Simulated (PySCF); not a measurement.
Two species compared at the same levels of theory.

First species: C₄H₁₂SSi.
Numbering: `[CH3:1][CH2:2][CH2:3][SiH2:4][S:5][CH3:6]` (hydrogens: H7, H8, H9 on C1; H10, H11 on C2; H12, H13 on C3; H14, H15 on Si4; H16, H17, H18 on C6)

Second species: Si(NCS)2Me2, C₄H₆N₂S₂Si.
SMILES: `C[Si](C)(N=C=S)N=C=S`

Levels: PBE0/def2-SVPD for dipole moment, HOMO energy, LUMO energy, HOMO–LUMO gap, static isotropic polarisability and electronic spatial extent ⟨r²⟩ about the centre of nuclear charge; TDDFT PBE0/def2-SVPD for lowest singlet excitation; TDA PBE0/def2-SVPD for lowest triplet excitation (Tamm–Dancoff); PBE0-D3(BJ)/def2-SVP for rotational constant A and rotational constant C. Geometries: PBE0-D3(BJ)/def2-SVP. All species are isolated and taken at one optimised geometry, non-relativistic unless stated; the electronic structure was computed with PySCF and density fitting.

Dipoles, sizes and rotational constants follow the conformer. The torsions of the flexible species, by atom-mapped SMILES:
- `[CH3:1][CH2:2][CH2:3][SiH2:4][S:5][CH3:6]`: C1–C2–C3–Si4 180°, C2–C3–Si4–S5 180°, C3–Si4–S5–C6 179°

(1) Which of the two has the higher static isotropic polarisability, and by how much?

(2) Which has the higher HOMO–LUMO gap?

(3) Which of the two has the higher S1 energy, and by how much?

(4) Which has the higher ⟨r²⟩?

(5) Which of the two has the higher LUMO energy, and by how much?

(6) Which of the two has the higher rotational constant C, and by how much?

(7) Which has the higher dipole moment?

(8) Which has the higher T1 energy?

Answers

(1) The second: 138.8 au against 101.3 au, a difference of 37.5 au.

(2) The first: 6.85 eV against 6.50 eV, a difference of 0.35 eV.

(3) The first: 5.43 eV against 5.00 eV, a difference of 0.43 eV.

(4) The second: 2843 bohr² against 1610 bohr², a difference of 1233 bohr².

(5) The first: 0.10 eV against -1.02 eV, a difference of 1.12 eV.

(6) The first: 0.730 GHz against 0.374 GHz, a difference of 0.356 GHz.

(7) The second: 3.69 D against 1.01 D, a difference of 2.68 D.

(8) The first: 5.07 eV against 4.37 eV, a difference of 0.70 eV.

On the first: The polarisability is 15.01 Å³ as a volume (1 au = 0.148185 Å³), or 1.53 au for each of the 66 electrons. The principal polarisabilities are 82.0, 91.8 and 130.1 au; their mean is the isotropic value.

On the second: No computed singlet falls in the visible range (750 to 380 nm, 1.65 to 3.26 eV); S1 lies 1.74 eV above its blue end. In wavenumbers S1 is 40300 cm⁻¹ (1 eV = 8065.54 cm⁻¹).

Wall time of the runs with 15 to 18 atoms in the input: TDDFT PBE0/def2-SVPD (2 runs), 1.7 to 2.8 min each; PBE0-D3(BJ)/def2-SVP geometry optimisation (2 runs), 55 s to 7 min each. They ran on one thread of AMD EPYC (where recorded). Each time covers all that its run computed. Some hosts were shared with other jobs.
